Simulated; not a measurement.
Species: Sg72+. Configuration: [Ar] 3d10 4s2 4p4.

Method: scalar-relativistic Kohn-Sham, r2SCAN, spin-polarised, spherical densities, finite nucleus; open shells are filled with parallel spins first (spin-orbit coupling, left out, can overturn this in heavy ions); meta-GGA in the generalised Kohn-Sham scheme; Fermi nuclear charge, rms radius 5.97 fm (estimated from 0.836 A^(1/3) + 0.57 fm); computed with a radial shooting solver on a logarithmic mesh with Libxc functionals.

Energy parts (Ry):
part                        energy
total                  -71224.1330
kinetic                 92648.7183
electron-nucleus      -173556.4089
Hartree                 10513.5570
exchange-correlation     -829.9995

Orbitals (lengths in bohr, moments of r in powers of bohr; r(max) is where P^2 peaks):
orbital  occ.  eigenvalue (Ry)    r(max)  <1/r>      <r>      <r^2>
1s up       1        -12549.88  0.006074  163.2  0.01087  0.0001702
1s down     1        -12549.45  0.006074  163.2  0.01087  0.0001702
2s up       1        -2774.526   0.03809  38.65  0.04551   0.002484
2s down     1        -2774.405   0.03809  38.64  0.04551   0.002484
2p up       3        -2240.694   0.03428  29.15  0.04456   0.002443
2p down     3        -2240.438   0.03428  29.14  0.04456   0.002443
3s up       1        -978.5103    0.1085  14.19   0.1166    0.01560
3s down     1        -978.2677    0.1085  14.18   0.1166    0.01560
3p up       3        -832.1621    0.1147  11.61   0.1235    0.01771
3p down     3        -831.8932    0.1147  11.61   0.1235    0.01771
3d up       5        -736.5588   0.09428  10.54   0.1129    0.01479
3d down     5        -736.2718   0.09429  10.54   0.1129    0.01478
4s up       1        -475.4398    0.2299  6.821   0.2322    0.06077
4s down     1        -473.9975    0.2298  6.828   0.2322    0.06075
4p up       3        -421.2498    0.2473  5.882   0.2482    0.06983
4p down     1        -419.7939    0.2472  5.882   0.2482    0.06986
4d up       0        -382.8278    0.2426  5.426   0.2456    0.06905
4d down     0        -381.4921    0.2424  5.431   0.2455    0.06902
5s up       0        -277.6744    0.4034  4.017   0.3892     0.1699
5s down     0        -276.8621    0.4048  4.006   0.3903     0.1709

The highest occupied level is 4p down at -5711.6 eV. The density falls to 0.001 e/bohr^3 at r = 0.66 bohr. Spin moment in Bohr magnetons: 2. The electron density at the nucleus is 2.341e+07 e/bohr^3 (large components only). The spin density at the nucleus is -211.1 e/bohr^3 (1s -462.7, 2s 278.2, 3s 345.3, 4s -371.8). Summed over all electrons, <r^2> = 0.7062 bohr^2, which gives a Langevin (diamagnetic) susceptibility term of -0.559 x 10^-6 cm^3/mol. For comparison, the ionisation energy in NIST's Atomic Spectra Database is 5590 eV (theoretical). In exact Kohn-Sham theory the highest level is minus the ionisation energy, but local and semilocal functionals leave it too shallow, through self-interaction and a potential that decays too fast; potentials with the right tail come closer.

Timing: the calculation behind this needed 0.23 s of wall time on one thread (processor not recorded).
